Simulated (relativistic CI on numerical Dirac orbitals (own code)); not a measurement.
## Energy levels of Db LXXX

Calculated at this level of theory: Dirac-Coulomb-Breit CI, separate exchange-only KLI orbitals for each configuration, model QED, unscaled Slater integrals (own radial code, finite nucleus).

Configuration list (outside the closed core [Ne]): 3s2 3p6 3d8, 3s2 3p5 3d9, 3s2 3p4 3d10, 3s 3p6 3d9, 3p6 3d10, 3s 3p5 3d10, 3s2 3p6 3d7 4s, 3s2 3p6 3d7 4p, 3s2 3p4 3d9 4s, 3s2 3p6 3d7 4d, 3s2 3p5 3d8 4s, 3s2 3p6 3d7 4f, 3s2 3p4 3d9 4p, 3s2 3p6 3d6 4s2, 3s2 3p5 3d8 4p, 3s2 3p4 3d9 4d, 3s2 3p6 3d6 4s 4p, 3s 3p5 3d9 4s, 3s2 3p5 3d8 4d, 3s2 3p6 3d6 4s 4d, 3s2 3p6 3d7 5s, 3s2 3p6 3d6 4p2, 3s 3p5 3d9 4p, 3s2 3p5 3d8 4f, 3s2 3p5 3d7 4s2, 3s 3p6 3d8 4s, 3s2 3p6 3d7 5p, 3s2 3p6 3d6 4p 4d, 3s 3p5 3d9 4d, 3s2 3p6 3d7 5d, 3s2 3p5 3d7 4s 4p, 3s2 3p6 3d7 5f, 3s2 3p6 3d7 5g, 3p6 3d9 4s, 3s 3p6 3d8 4p, 3s2 3p4 3d8 4s2. Levels of other configurations are missing.

The lowest level is 3s2 3p6 3d8 3F_4, with 82 % of that term; Hund's rules for 3s2 3p6 3d8 give 3F with J = 4, in agreement.

```csv
No.,Configuration,Term,J,E (10³ cm⁻¹),%,Next component (%),Lifetime (s)
1,3s2 3p6 3d8,3F,4,0.0,82,18 1G,
2,3s2 3p6 3d8,1D,2,122.0,48,44 3P,6.71e+00
3,3s2 3p6 3d8,1S,0,399.9,57,43 3P,2.63e-02
4,3s2 3p6 3d8,3F,3,2845.2,100,,1.93e-09
5,3s2 3p6 3d8,3P,2,2970.9,51,27 3F,3.40e-09
6,3s2 3p6 3d8,1G,4,3016.0,82,18 3F,7.70e-09
7,3s2 3p6 3d8,3P,1,3049.4,100,,2.62e-09
8,3s2 3p6 3d8,3F,2,5781.4,65,30 1D,1.31e-09
9,3s2 3p6 3d8,3P,0,6101.9,57,43 1S,1.18e-09
10,3s2 3p5 3d9,3F°,4,7576.0,100,,4.55e-13
11,3s2 3p5 3d9,1D°,2,7706.5,49,40 3P°,2.03e-13
12,3s2 3p5 3d9,3D°,3,7909.4,74,23 1F°,1.03e-13
13,3s2 3p5 3d9,1P°,1,8055.1,58,33 3P°,1.42e-13
14,3s2 3p5 3d9,3D°,2,10609.0,54,18 3F°,1.52e-13
15,3s2 3p5 3d9,3P°,0,10720.5,100,,1.61e-13
16,3s2 3p5 3d9,3F°,3,10723.5,54,42 1F°,1.53e-13
17,3s2 3p5 3d9,3P°,1,10726.4,51,41 3D°,1.48e-13
18,3s2 3p4 3d10,3P,2,15557.8,67,33 1D,7.41e-14
19,3s2 3p4 3d10,1S,0,15828.0,66,34 3P,7.06e-14
20,3s2 3p5 3d9,3P°,2,23206.6,48,36 3D°,9.04e-15
21,3s2 3p5 3d9,3F°,3,23278.9,42,35 1F°,8.62e-15
22,3s2 3p5 3d9,3F°,2,25842.0,74,20 1D°,1.86e-14
23,3s2 3p5 3d9,3D°,1,26290.0,49,34 1P°,7.60e-15
24,3s 3p6 3d9,3D,3,26564.4,100,,8.04e-15
25,3s 3p6 3d9,1D,2,26728.9,55,44 3D,8.12e-15
26,3s 3p6 3d9,3D,1,29455.9,100,,8.25e-15
27,3s 3p6 3d9,3D,2,29520.9,55,42 1D,9.55e-15
28,3s2 3p6 3d7 4s,5F,5,29636.5,52,41 3G,2.24e-11
29,3s2 3p6 3d7 4s,3F,4,29685.1,42,23 1G,4.78e-12
30,3s2 3p6 3d7 4s,3P,2,29828.2,51,18 3D,8.88e-12
```

Energies count from the lowest computed level; ° marks odd parity; lifetimes are radiative, by E1, M1, E2, M2 decay to levels of this space only.

The mean weight of the leading LS term, summed over parents, in these 30 levels is 66 %, and that of the leading jj configuration (from the same eigenvectors) 100 %, so jj coupling describes them better and the LS labels are nominal.

At this charge energies of transitions that change n are usually good to better than 1 %, and those within a shell (Δn = 0) to a few per cent.

LS names give the leading component of a level, which can be under half, so a name can repeat, a term be missing and a line seem to break the LS rules.

The calculation behind this took 8.4 s on one thread (processor not recorded).
